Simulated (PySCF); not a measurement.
Isomers of C3H10NPSi.

All values: PBE0/pcSseg-1 (PySCF) at GFN2-xTB geometries, gas phase, one conformer each.

**Question.** Rank by HOMO–LUMO gap, highest first.
A. `[H]/P=C(/[SiH3])N(C)C`
B. `[CH2:1]=[CH:2][N:3]([CH3:4])[SiH2:5][PH2:6]` with C1–C2–N3–C4 -1°, C2–N3–Si5–P6 -1°, N3–Si5–P6–H -78° and -171°
C. `C1P(C1)(C)=N[SiH3]`
D. `C[P@@]1(=N)C[C@H]1[SiH3]`

**Answer.** C (7.04 eV), D (6.83 eV), B (6.23 eV), A (4.95 eV).

**Question.** Rank by HOMO energy, highest first.
A. `CP1(=N[SiH3])CC1`
B. `[C@@H]1([P@@](C1)(=N)C)[SiH3]`
C. `[H]/P=C(/[SiH3])N(C)C`
D. `[CH2:1]=[CH:2][N:3]([CH3:4])[SiH2:5][PH2:6]` with C1–C2–N3–C4 -1°, C2–N3–Si5–P6 -1°, N3–Si5–P6–H -78° and -171°

**Answer.** C (-5.75 eV), D (-5.99 eV), B (-6.25 eV), A (-6.41 eV).

**Question.** Rank by LUMO energy, highest first.
A. `C[P@]1(C[C@H]1[SiH3])=N`
B. `[CH2:1]=[CH:2][N:3]([CH3:4])[SiH2:5][PH2:6]` with C1–C2–N3–C4 -1°, C2–N3–Si5–P6 -1°, N3–Si5–P6–H -78° and -171°
C. `[H]/P=C(/[SiH3])N(C)C`

**Answer.** A (0.58 eV), B (0.25 eV), C (-0.80 eV).

All values together:

```tsv
SMILES	μ (D)	HOMO (eV)	LUMO (eV)	lowest IAO charge (e)	highest IAO charge (e)	lowest Hirshfeld charge (e)	highest Hirshfeld charge (e)
C=CN(C)[SiH2]P	1.75	-5.99	0.25	-0.446 (N)	+0.723 (Si)	-0.165 (C)	+0.323 (Si)
C[P@@]1(=N)C[C@H]1[SiH3]	3.02	-6.25	0.58	-0.966 (N)	+1.301 (P)	-0.412 (N)	+0.376 (P)
CP1(=N[SiH3])CC1	3.89	-6.41	0.62	-1.030 (N)	+1.308 (P)	-0.393 (N)	+0.394 (P)
[H]/P=C(/[SiH3])N(C)C	3.95	-5.75	-0.80	-0.372 (C)	+0.586 (Si)	-0.088 (C)	+0.287 (Si)
```

Conformers: `[CH2:1]=[CH:2][N:3]([CH3:4])[SiH2:5][PH2:6]` with C1–C2–N3–C4 -1°, C2–N3–Si5–P6 -1°, N3–Si5–P6–H -78° and -171°.

Cost: 4 timed runs behind this (PBE0/pcSseg-1 NMR shielding; inputs of 16 atoms) took 21 to 62 s of wall time each, on one thread of various Arm Neoverse processors (where recorded). Some hosts were shared with other jobs, which can slow a run.
